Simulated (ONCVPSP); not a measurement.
**How hard is this Sr ONCV potential?**

ONCVPSP 4.0.1 input, shortened (lines: element, Z, core and valence counts, functional; n l f; lmax; l rc ep ncon nbas qcut; lloc lpopt rc5 dvloc0; l nproj debl; icmod fcfact rcfact), PBE, scalar-relativistic:

```
  Sr 38.00    8    2        4      upf
    1    0    2.00
    2    0    2.00
    2    1    6.00
    3    0    2.00
    3    1    6.00
    3    2   10.00
    4    0    2.00
    4    1    6.00
    4    2    0.50
    5    0    1.50
    2
    0    3.90    0.00    3    8    1.70
    1    4.25    0.04    4    8    2.00
    2    3.20    0.00    4    9    5.10
    4    5    3.00    0.00
    0    2    1.10
    1    1    3.70
    2    3    2.90
    3    5.25    1.30
```

In the p channel the program set the typed energies aside and used 0.050 Ha.

Task: For each optimised wave give the share of its norm inside rc, the residual kinetic energy above qcut (Ha) and the cutoffs (Ha) for errors of 10, 1, 0.1 and 0.01 mHa per electron.

Result:

```tsv
wave	norm inside rc	residual KE	10 mHa	1 mHa	0.1 mHa	0.01 mHa
5s	0.422	2.6e-04	0.5	1.2	2.8	12.8
s projector 2	0.248	1.0e-01	3.9	15.4	23.8	47.5
p projector 1	0.117	1.5e-05	0.3	0.7	1.5	2.3
4d	0.479	2.9e-08	5.1	7.2	8.9	10.3
d projector 2	0.169	8.7e-06	8.7	10.5	11.7	13.9
d projector 3	0.137	2.1e-03	11.2	15.4	41.4	48.2
```

The occupied waves need 7.2 Ha and 8.9 Ha for 1 and 0.1 mHa. Note: no bound ghost flagged; GHOST(+) flagged for s at 28.9 eV. 1 of 4 tests not solved or not reliable.

The ONCVPSP run behind this took 3.8 s (wall time) on one thread (processor not recorded).
